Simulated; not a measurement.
Reaction (formal exchange of groups at the Se–Ga bond): `C[Se][Ga]([F])[F]` + `[F][AlH2]` → `C[Se][AlH][F]` + `[F][GaH][F]`

Computed with an electronic-structure code on PBE0-D4/def2-TZVP structures; ΔE is electronic, products minus reactants. CBS: MP2 limit from def2 TZ/QZ plus the TZ coupled-cluster correction, frozen cores. This one scheme is used for every species. DFT in def2-TZVPP. B3LYP here is the variant with VWN-RPA as its local correlation; programs differ in this. For Ga, Se outer-core shells are correlated without core-valence functions, which leaves a few kJ/mol of doubt a bond. Scalar relativity is left out up to krypton. Each species was taken in one conformer, which may not be the lowest.

`C[Se][Ga]([F])[F]`:

```xyz
8

C     0.127    1.274    0.689
Se   -0.771    0.758   -0.981
Ga   -0.230   -1.457   -0.918
F     0.746   -2.113    0.374
F    -0.714   -2.631   -2.107
H     1.171    0.975    0.670
H     0.053    2.359    0.730
H    -0.383    0.835    1.542
```

`[F][AlH2]`:

Z-matrix (Å, degrees):
```
Al
F 1 1.650
H 1 1.576 2 117.0
H 1 1.576 2 117.0 3 -179.9
```

`C[Se][AlH][F]`:

Cartesian coordinates in Å:
```
C 1.401 -0.073 0.295
Se -0.150 0.576 1.315
Al -1.711 0.116 -0.297
F -3.290 0.469 0.013
H 1.871 -0.868 0.867
H 1.098 -0.453 -0.680
H 2.092 0.757 0.166
H -1.310 -0.524 -1.679
```

`[F][GaH][F]`:

```xyz
4

F    -1.563    0.574   -0.256
Ga    0.026   -0.096   -0.026
F     1.120    1.054    0.689
H     0.417   -1.532   -0.407
```

(1) Is it downhill or uphill in electronic energy at CCSD(T)/CBS, and by how much? (An estimate is asked.)

(2) What do these levels give: r2SCANh-D4, r2SCAN0-D4, CAM-B3LYP-D4, PBE-QIDH, PBE, revPBE, BLYP, B3LYP, RPA@PBE/def2-TZVPP, HF/def2-TZVPP, SCS-MP2/def2-TZVPP, HF/def2-QZVPP? (Estimate.)

Largest T1 diagnostic among the species: 0.015.

Answers

(1) The calculation gave: Downhill: ΔE = -23.5 kJ/mol.

(2) The calculation gave: r2SCANh-D4 -25.8, r2SCAN0-D4 -25.8, CAM-B3LYP-D4 -22.5, PBE-QIDH -25.2, PBE -25.4, revPBE -24.1, BLYP -20.7, B3LYP -21.9, RPA@PBE/def2-TZVPP -18.8, HF/def2-TZVPP -19.8, SCS-MP2/def2-TZVPP -21.3, HF/def2-QZVPP -20.8 kJ/mol.

Leaving LDA and LC-ωPBE aside and taking each functional with its dispersion term where it has one, the values, not all of them listed here, spread over 7.3 kJ/mol, from r2SCANh-D4 to BLYP-D4. LDA lies −4.9 kJ/mol from PBE without D4. At CCSD(T), def2-SVP lies +4.9 kJ/mol from the extrapolated value and def2-TZVPP +1.3 kJ/mol.

Wall times of runs on species here (4 to 8 atoms): LC-wPBE/def2-TZVPP single point (3 runs), 0.4 to 3.4 s each; PBE0-D4/def2-TZVPP single point (4 runs), 0.3 to 4.6 s each; CCSD(T)/def2-SVP single point (4 runs), 0.15 to 17 s each; r2SCAN0-D4/def2-TZVPP single point (4 runs), 0.7 to 7 s each; MP2/def2-QZVPP single point (2 runs), 12 to 27 s each; PBE0-D4/def2-TZVP vibrational analysis (4 runs), 3 s to 3 min each. They ran on 4 threads of Arm Neoverse V1 or Arm Neoverse V2 (where recorded). Some hosts were shared with other jobs. The program was a development build.
